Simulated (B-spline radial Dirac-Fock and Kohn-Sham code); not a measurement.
**Satellites and hypersatellites of the K lines of No²⁺**

System: No²⁺ in the configuration [Rn] 5f14, inside a Watson sphere of charge -2 and radius 2.4 Å (a model of the Madelung potential; inside it an electron's potential energy is raised by 12.0 eV).

Input of the calculation (task.json; shells as n, l, electrons):

```json
{"items": [{
  "Z": 102,
  "q": 2,
  "cfg": [[1, 0, 2], [2, 0, 2], [2, 1, 6], [3, 0, 2], [3, 1, 6], [3, 2, 10], [4, 0, 2], [4, 1, 6], [4, 2, 10], [4, 3, 14], [5, 0, 2], [5, 1, 6], [5, 2, 10], [5, 3, 14], [6, 0, 2], [6, 1, 6]],
  "A": 259,
  "rrms": 5.8989,
  "watson": [-2, 2.4],
  "do": ["binding", "quiet", "double"]
}]}
```

Launch: `python xray_run.py task.json out`

Calculated with a B-spline atomic structure program, using Dirac-Fock (average of configuration) total-energy differences with a finite nucleus, the Breit interaction including its frequency dependence, and self-energy and vacuum-polarisation corrections. Each two-hole energy is an average over J within one jj subconfiguration, not an observable level; in light atoms, where LS coupling holds, the j-resolved values are not observed lines, and for a K spectator the Kα1 hypersatellite is nearly forbidden. Correlation energy is missing from these numbers.

Lines without a spectator: Kα2 (K-L2) 120944.0 eV, Kα1 (K-L3) 127349.7 eV, Kβ3 (K-M2) 141961.5 eV, Kβ1 (K-M3) 143488.3 eV. Shifts in eV with one spectator hole (a dash: not computed, or left out as unreliable):

```
spectator hole      Kα2      Kα1      Kβ3      Kβ1
        K (1s)  +1705.4  +1982.9  +2257.0  +2324.5
    L2 (2p1/2)   +258.0   +395.1        –   +640.5
    L3 (2p3/2)   +117.6   +157.2   +345.1        –
    M2 (3p1/2)        –    +71.0   +111.8   +135.4
    M3 (3p3/2)   +21.38        –    +67.9    +73.9
    M4 (3d3/2)    +5.38    +4.51        –        –
    M5 (3d5/2)    -1.15    +5.76        –        –
```
